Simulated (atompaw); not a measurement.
## Building the PAW (atompaw) potential for Pm (PBE, scalar-relativistic).

The input file (atompaw 4.2.0.5):

```
Pm 61
GGA-PBE scalarrelativistic loggrid 2001 logderivrange -6 5 276
6 6 5 4 0 0
6 0 1
6 1 0
5 2 1
4 3 4
0 0 0
c
c
c
c
v
v
c
c
c
v
v
c
c
v
c
2
3.00 2.25 2.85 1.55
n
n
y
0.85
n
custom polynom vanderbiltortho sinc
3 1 troulliermartins
1.70
2.05
2.80
3.00
2.75
2.75
PWSCFOUT
UPFDX 0.0125d0 UPFXMIN -7.d0 UPFZMESH 61.d0
END
```

Command:

```bash
atompaw < Pm.input > Pm.log
```

The program printed (summary file):

```
Completed calculations for Pm (AE)

 Exchange-correlation type: GGA, Perdew-Burke-Ernzerhof

 Radial integration grid is logarithmic
 r0 =   1.1058793E-04 h =   6.7458638E-03   n =      2001 rmax =   8.0000000E+01

 Scalar relativistic calculation

 AEatom converged in  25 iterations
   nz     =  61.00
   delta  =       2.826361692998E-15

 All Electron Orbital energies:
  n  l      occupancy      energy
  1  0      2.0000000E+00 -3.3101400E+03
  2  0      2.0000000E+00 -5.3897423E+02
  3  0      2.0000000E+00 -1.1832814E+02
  4  0      2.0000000E+00 -2.4294495E+01
  5  0      2.0000000E+00 -3.7741806E+00
  6  0      1.0000000E+00 -6.5341675E-01
  2  1      6.0000000E+00 -4.8138551E+02
  3  1      6.0000000E+00 -1.0024889E+02
  4  1      6.0000000E+00 -1.8351325E+01
  5  1      6.0000000E+00 -2.3131601E+00
  6  1      0.0000000E+00 -4.1185848E-01
  3  2      1.0000000E+01 -7.5477144E+01
  4  2      1.0000000E+01 -9.9552934E+00
  5  2      1.0000000E+00 -6.2820799E-01
  4  3      4.0000000E+00 -1.0004934E+00

 Total energy
   Total                    :   -20040.48534833530721

 ---
 Completed calculations for Pm (SC)

 Exchange-correlation type: GGA, Perdew-Burke-Ernzerhof

 Radial integration grid is logarithmic
 r0 =   1.1058793E-04 h =   6.7458638E-03   n =      2001 rmax =   8.0000000E+01

 Scalar relativistic calculation

 SCatom converged in   5 iterations
   nz     =  61.00
   delta  =       9.864346425129E-16

 Valence Electron Orbital energies:
  n  l      occupancy      energy
   5  0      2.0000000E+00 -3.7741806E+00
   6  0      1.0000000E+00 -6.5341675E-01
   5  1      6.0000000E+00 -2.3131601E+00
   6  1      0.0000000E+00 -4.1185848E-01
   5  2      1.0000000E+00 -6.2820799E-01

 Total energy
   Total                    :   -20040.48534835025202
   Valence                  :     -512.57076550244039

 PAW parameters:
       lmax =            2
         rc =    3.0147036244253580
        irc =         1515
   rc_shape =    2.2556023089163397
    rc_vloc =    2.8563157082897108
    rc_core =    1.5563953941096467
   Vloc: Norm-conserving Troullier-Martins with l= 3;e=   1.0000E+00
   Projector type: polynomial pseudization + Vanderbilt ortho.
   Sinc^2 compensation charge shape zeroed at   2.2556E+00

 Number of basis functions     6
 No.   n  nodes  l      Energy         Cp coeff         Occ
  1    5    4    0   -0.3774181E+01 -0.1399470E+01  0.2000000E+01
  2    6    5    0   -0.6534168E+00 -0.4162103E+01  0.1000000E+01
  3    5    3    1   -0.2313160E+01  0.1565508E+01  0.6000000E+01
  4    6    4    1   -0.4118585E+00 -0.3597799E+01  0.0000000E+00
  5    5    2    2   -0.6282080E+00 -0.1041782E+02  0.1000000E+01
  6  999    3    2    0.8500000E+00 -0.1566892E+02  0.0000000E+00

 Eigenvalues of overlap operator (in the basis of projectors):
    1        4.05665474E-01
    2        1.44105469E+00
    3        5.86721983E+00
    4        1.12920676E+01
    5        4.96112212E+02
    6        1.44435211E+03

 Orbital leakage outside PAW augmentation regions
   orb  is_core?  %out_of_sphere
   1 0    T           0.00
   2 0    T           0.00
   3 0    T           0.00
   4 0    T           0.00
   5 0    F           0.47
   6 0    F          73.56
   2 1    T           0.00
   3 1    T           0.00
   4 1    T           0.00
   5 1    F           2.38
   6 1    F          89.85
   3 2    T           0.00
   4 2    T           0.00
   5 2    F          30.01
   4 3    T           0.67

 Summary of PAW energies
   Total valence energy     :   -512.57076394811145
   Smooth energy            :     13.13497276206606
   One center               :   -525.70573671017746
   Smooth kinetic           :     13.59260075866521
   Vloc energy              :      0.56545355508665
   Smooth exch-corr         :    -12.41042695568479
   One-center xc            :   -443.87885361959013
```

The run took about 5 s on one core of a shared server CPU.
